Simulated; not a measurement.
The gradient vanishes at this geometry of B2F2, here in pieces BF + BF (point group C2v).

```xyz
4

B     -0.6233     0.0000    -1.1890
B     -0.6233     0.0000     1.1890
F      0.6233     0.0000    -1.5112
F      0.6233     0.0000     1.5112
```
Charge 0, spin multiplicity 1.

Task: Is this stationary point a minimum or a saddle point for PBE/def2-TZVP, restricted? Give the evidence from the Hessian.

Result: First-order saddle, 139i cm⁻¹. Modes (cm⁻¹): 139i, 106, 190, 246, 1277, 1329. The lowest imaginary mode moves mainly B1, B2. Stepping along it and relaxing lowers the energy by 79.7 kJ/mol: the atoms rearrange to a network that is a trans-bent chain F–B–B–F, SMILES F/B=B/F, and the point group is then C2h (minimum).
